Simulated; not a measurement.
Series TiX3: PBE0-D4/def2-TZVP single points on relaxed structures, gas phase. HOMO and LUMO are taken over both spins. Binding counts from free atoms in the multiplicity of their measured ground term, without zero-point energy. The spins of the ions were chosen, not always searched. The structures are stationary points that may keep the symmetry of their start.

Problem. Estimate the order by LUMO (eV), lowest first.
A. TiMe3 (C3H9Ti) (doublet; oxidised ion singlet)
B. TiF3 (doublet; oxidised ion singlet)
C. TiBr3 (doublet; oxidised ion singlet)
D. TiCl3 (doublet; oxidised ion singlet)

Solution. C (-3.34), D (-3.26), B (-2.65), A (-1.18).

In full:

| species | atoms | state | geometry | HOMO (eV) | LUMO (eV) | gap (eV) | vertical IE (eV) | binding per atom (eV) | point group (within 0.1 Å) |
| --- | --- | --- | --- | --- | --- | --- | --- | --- | --- |
| TiBr3 | 4 | doublet; oxidised ion singlet | PBE-D4/def2-SVP | -7.72 | -3.34 | 4.38 | 9.01 | 3.16 | D3h |
| TiCl3 | 4 | doublet; oxidised ion singlet | r2SCAN-D4/def2-SVP | -7.70 | -3.26 | 4.44 | 9.29 | 3.57 | D3h |
| TiF3 | 4 | doublet; oxidised ion singlet | PBE-D4/def2-TZVP | -7.36 | -2.65 | 4.71 | 9.88 | 4.65 | D3h |
| TiMe3 (C3H9Ti) | 13 | doublet; oxidised ion singlet | PBE-D4/def2-SVP | -5.56 | -1.18 | 4.38 | 7.15 | 3.70 | – |

The gap (eV) runs from 4.38 (TiBr3) to 4.71 (TiF3). The vertical IE (eV) runs from 7.15 (TiMe3) to 9.88 (TiF3).

Wall times, where recorded: PBE0-D4/def2-TZVP single point (8 runs, 4 to 13 atoms), 1.2 to 13 s each; PBE-D4/def2-TZVP relaxation (4 atoms), 4.3 s; PBE-D4/def2-SVP relaxation (2 runs, 4 to 13 atoms), 10 to 27 s each; r2SCAN-D4/def2-SVP relaxation (4 atoms), 28 s. They ran on 4 threads of Arm Neoverse V1. The times give a sense of scale, and aren't a controlled comparison. The hosts were shared, so the times are rough. The program was a development build.
